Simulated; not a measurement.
Problem. Charge is removed step by step from the 5p (averaged over the sub-levels emptied) level of In, starting from [Kr] 4d10 5s2 5p1. Code: a radial shooting solver on a logarithmic mesh with Libxc functionals. Model: Dirac Kohn-Sham, PBE, spin-unpolarised, spherical densities, finite nucleus; open shells are shared between the two j in proportion to 2j + 1; Fermi nuclear charge, rms radius 4.6156 fm. At the starting occupation the eigenvalue is -2.527 eV. Estimate the energy to remove one whole electron from this level, the eigenvalue at the end, and how far E(n) bends from a straight line.

Solution. Delta-SCF 5.374 eV; final eigenvalue -8.443 eV; the deviation from the straight line is -0.742 eV at 0.5 electron removed, the largest on the grid computed. Slater's transition state (half an electron removed) gives 5.319 eV. Integrating minus the eigenvalue over the occupation (Janak's theorem) gives 5.374 eV. The mean slope of the eigenvalue, de/dn, is 5.92 eV per electron. Ionisation energy of In in the NIST Atomic Spectra Database: 5.786 eV (measured).

Beside tabulated values, note that spin-unpolarised runs miss the spin-polarisation part of the exchange energy of open shells.

Cost: 5 timed runs behind this took 0.13 to 0.15 s of wall time each (median 0.14 s), on one thread (processor not recorded).
